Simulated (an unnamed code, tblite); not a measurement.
Removing an electron: [Fe(1,2-C2B9H11)2]2- (C₄H₂₂B₁₈Fe²⁻). Total charge -2; singlet. Geometry: r2SCAN-D4/def2-SVP. The unnamed code, gas phase; energy differences of separate SCF runs; the oxidised species was run as a doublet alone.

```xyz
45

Fe   -0.002   -0.002   -0.001
C     0.154   -1.810   -0.887
B     2.074   -0.190    0.214
B     2.733   -2.128   -1.848
B     2.784   -1.813   -0.098
B     1.525   -2.845   -0.775
B     1.986   -0.702   -2.622
C     1.155   -1.614    0.370
B     1.017   -2.158   -2.318
B     1.591    0.513   -1.350
B     0.308   -0.535   -2.005
B     3.087   -0.487   -1.238
H    -0.765   -2.377   -0.724
H     2.545    0.358    1.185
H     3.551   -2.842   -2.388
H     3.559   -2.309    0.688
H     1.356   -3.998   -0.461
H     2.279   -0.388   -3.758
H     0.866   -2.059    1.325
H     0.520   -2.903   -3.131
H     1.720    1.693   -1.635
H    -0.595   -0.255   -2.760
H     4.200   -0.012   -1.343
C    -1.156    1.613   -0.371
B    -0.310    0.530    2.003
B    -2.729    2.132    1.849
B    -1.013    2.156    2.317
B    -1.520    2.844    0.774
B    -3.090    0.491    1.240
C    -0.153    1.805    0.885
B    -2.784    1.817    0.099
B    -1.597   -0.513    1.350
B    -2.079    0.191   -0.213
B    -1.986    0.703    2.623
H    -0.867    2.056   -1.327
H     0.594    0.247    2.757
H    -3.545    2.848    2.390
H    -0.512    2.899    3.129
H    -1.347    3.996    0.460
H    -4.205    0.021    1.347
H     0.768    2.369    0.720
H    -3.558    2.315   -0.685
H    -1.729   -1.693    1.636
H    -2.553   -0.356   -1.184
H    -2.279    0.390    3.759
```

The xTB rows come from tblite. Single mean-field runs in def2-TZVP are fitted with def2-universal-jkfit. A multiply charged anion in the gas phase is held together partly by the finite basis. Removing one electron lowers the energy by 0.21 eV at PBE0-D4/def2-TZVP, so it isn't bound. HOMO above LUMO, or a gap near zero within one spin, warns that the state may not be the lowest or that an electron is smeared out.

| level | −HOMO (eV) | vertical IE (eV) | −LUMO (eV) | HOMO–LUMO gap (eV) | remarks |
| --- | --- | --- | --- | --- | --- |
| GFN1-xTB | 2.28 | 4.66 | 0.51 | 1.77 | – |
| GFN2-xTB | -0.06 | 2.37 | -1.85 | 1.79 | – |
| PBE-D4/def2-TZVP | -2.03 | 0.07 | -4.31 | 2.29 | HOMO above zero (-2 singlet), restricted SCF unstable in HF (-2 singlet) |
| PBE0-D4/def2-TZVP | -0.67 | -0.21 | -5.57 | 4.90 | HOMO above zero (-2 singlet), restricted SCF unstable in HF (-2 singlet) |

(1) Estimate the rows for LDA (SPW92)/def2-TZVP, revPBE-D4/def2-TZVP, r2SCAN-D4/def2-TZVP.

## Answers

(1) 
```csv
level,−HOMO (eV),vertical IE (eV),−LUMO (eV),HOMO–LUMO gap (eV),remarks
LDA (SPW92)/def2-TZVP,-1.83,0.30,-4.04,2.21,"HOMO above zero (-2 singlet), gap within one spin near zero (-1 doublet), restricted SCF unstable in HF (-2 singlet)"
revPBE-D4/def2-TZVP,-2.10,0.14,-4.41,2.30,"HOMO above zero (-2 singlet), restricted SCF unstable in HF (-2 singlet)"
r2SCAN-D4/def2-TZVP,-1.92,-0.17,-4.54,2.61,"HOMO above zero (-2 singlet), restricted SCF unstable in HF (-2 singlet)"
```

Run but left out: BHLYP-D4/def2-TZVP (singlet: restricted singlet, unstable in another Hartree–Fock run and untested here).  A HOMO above zero means that the electron is unbound at that level or that self-interaction error raises the level; the energy of removing that electron tells which. Raw xTB energy differences between charge states are shifted by several eV; the methods need an empirical correction for them.

Timing (inputs of 45 atoms), wall time on AMD EPYC 7R13: PBE-D4/def2-TZVP single point in the unnamed code (2 runs), 9.6 to 13 s each on one NVIDIA H100 GPU, with 2 threads; revPBE-D4/def2-TZVP single point in the unnamed code (2 runs), 9 to 17 s each on one NVIDIA H100 GPU, with 2 threads; r2SCAN-D4/def2-TZVP single point in the unnamed code (2 runs), 12 to 22 s each on one NVIDIA H100 GPU, with 2 threads; PBE0-D4/def2-TZVP single point in the unnamed code (2 runs), 13 to 41 s each on one NVIDIA H100 GPU, with 2 threads. The hosts and some GPUs were shared, and the unnamed code was a development build.
